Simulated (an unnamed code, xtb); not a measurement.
One start relaxed at several levels (xtb for GFN2-xTB, else the unnamed code in def2-TZVP; the unnamed code runs restricted): Cl2H4OSi2 (intended: SMILES O[Si]([SiH3])(Cl)Cl), force-field geometry of the drawing.

```xyz
9

O     -0.0416    -2.0587     0.1920
Si     0.1692    -0.4645     0.7922
Si    -0.3651     1.0111    -0.7970
Cl     2.1656    -0.1845     1.3588
Cl    -1.0737    -0.1751     2.4516
H      0.5898    -2.1267    -0.5680
H      0.5070     0.8073    -1.9629
H     -0.1826     2.3741    -0.2765
H     -1.7684     0.8170    -1.1902
```
Charge 0, spin multiplicity 1.

Bonds are judged by distance (1.2 times the sum of covalent radii, 1.32 for bridging hydrogen, 1.5 where pieces are held stiffly; atoms across a flat four-ring of two O, N, S or halogen bridges, and doubly bridged s-block atoms, are not joined).

```json
[
 {"level": "GFN2-xTB", "first stationary point": "minimum", "lowering from it (kcal/mol)": "0.0", "final structure": "same bonds", "point group": "C1", "Cl–Si bonds (Å)": "2.040", "O–Si bonds (Å)": "1.621", "Si–Si bonds (Å)": "2.306", "lowest mode (cm⁻¹)": "24", "rough cost (core-s, shared machine)": "-"},
 {"level": "PBE", "first stationary point": "minimum", "lowering from it (kcal/mol)": "0.0", "final structure": "same bonds", "point group": "Cs", "Cl–Si bonds (Å)": "2.075", "O–Si bonds (Å)": "1.647", "Si–Si bonds (Å)": "2.341", "lowest mode (cm⁻¹)": "92", "rough cost (core-s, shared machine)": "300"},
 {"level": "PBE0", "first stationary point": "minimum", "lowering from it (kcal/mol)": "0.0", "final structure": "same bonds", "point group": "Cs", "Cl–Si bonds (Å)": "2.057", "O–Si bonds (Å)": "1.628", "Si–Si bonds (Å)": "2.331", "lowest mode (cm⁻¹)": "95", "rough cost (core-s, shared machine)": "400"}
]
```
